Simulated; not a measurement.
Values are calculated unless marked as measured or tabulated.
Species: Sb V. Configuration: [Kr] 4d10 5s1 (the NIST ground configuration). Code: a radial shooting solver on a logarithmic mesh with Libxc functionals. Model: scalar-relativistic Kohn-Sham, r2SCAN, spin-unpolarised, spherical densities, finite nucleus; meta-GGA in the generalised Kohn-Sham scheme; Fermi nuclear charge, rms radius 4.6802 fm.

Normalised radial functions P(r) = r R(r), r in bohr:

| r | 3s | 4s |
|---|---|---|
| 0.001298 | 0.1614 | 0.0724 |
| 0.001487 | 0.1813 | 0.0813 |
| 0.001703 | 0.2032 | 0.0911 |
| 0.001967 | 0.2289 | 0.1027 |
| 0.002254 | 0.2557 | 0.1146 |
| 0.002582 | 0.2848 | 0.1277 |
| 0.002982 | 0.3184 | 0.1427 |
| 0.003417 | 0.3525 | 0.1580 |
| 0.003914 | 0.3887 | 0.1743 |
| 0.004521 | 0.4291 | 0.1924 |
| 0.005179 | 0.4687 | 0.2100 |
| 0.005981 | 0.5110 | 0.2290 |
| 0.006853 | 0.5504 | 0.2466 |
| 0.007851 | 0.5876 | 0.2632 |
| 0.009067 | 0.6226 | 0.2788 |
| 0.01039 | 0.6491 | 0.2905 |
| 0.0119 | 0.6661 | 0.2979 |
| 0.01374 | 0.6700 | 0.2993 |
| 0.01575 | 0.6563 | 0.2928 |
| 0.01804 | 0.6214 | 0.2767 |
| 0.02083 | 0.5566 | 0.2471 |
| 0.02387 | 0.4651 | 0.2054 |
| 0.02735 | 0.3413 | 0.1490 |
| 0.03158 | 0.1738 | 0.0730 |
| 0.03618 | -0.0168 | -0.0132 |
| 0.04146 | -0.2330 | -0.1106 |
| 0.04788 | -0.4773 | -0.2201 |
| 0.05485 | -0.7051 | -0.3211 |
| 0.06284 | -0.9066 | -0.4086 |
| 0.07258 | -1.0609 | -0.4721 |
| 0.08315 | -1.1196 | -0.4898 |
| 0.09603 | -1.0590 | -0.4495 |
| 0.11 | -0.8663 | -0.3472 |
| 0.126 | -0.5386 | -0.1827 |
| 0.1456 | -0.0643 | 0.0462 |
| 0.1668 | 0.4608 | 0.2874 |
| 0.1911 | 0.9972 | 0.5143 |
| 0.2207 | 1.4954 | 0.6880 |
| 0.2528 | 1.8272 | 0.7431 |
| 0.2896 | 1.9753 | 0.6605 |
| 0.3345 | 1.9184 | 0.4160 |
| 0.3832 | 1.6911 | 0.0626 |
| 0.4391 | 1.3551 | -0.3557 |
| 0.5071 | 0.9623 | -0.7899 |
| 0.5809 | 0.6258 | -1.1124 |
| 0.6656 | 0.3659 | -1.2945 |
| 0.7686 | 0.1820 | -1.3100 |
| 0.8806 | 0.0819 | -1.1770 |
| 1.009 | 0.0317 | -0.9526 |
| 1.165 | 0.0097 | -0.6818 |
| 1.335 | 0.0026 | -0.4468 |
| 1.542 | 0.0005 | -0.2533 |
| 1.766 | 0.0001 | -0.1309 |
| 2.024 | 0.0000 | -0.0593 |
| 2.337 | 0.0000 | -0.0219 |
| 2.677 | 0.0000 | -0.0072 |
| 3.068 | 0.0000 | -0.0020 |
| 3.543 | 0.0000 | -0.0004 |
| 4.059 | 0.0000 | -0.0001 |
| 4.65 | 0.0000 | 0.0000 |
| 5.37 | 0.0000 | 0.0000 |
| 6.153 | 0.0000 | 0.0000 |

3s: eigenvalue -958.48 eV, 2 radial nodes at r = 0.0358, 0.148 bohr, <r> = 0.330 bohr, 90 % of the charge inside 0.485 bohr. 4s: eigenvalue -195.48 eV, 3 radial nodes at r = 0.0355, 0.142, 0.391 bohr, <r> = 0.792 bohr, 90 % of the charge inside 1.14 bohr.

Cost: the run behind this took 0.13 s (wall time) on one thread (processor not recorded).
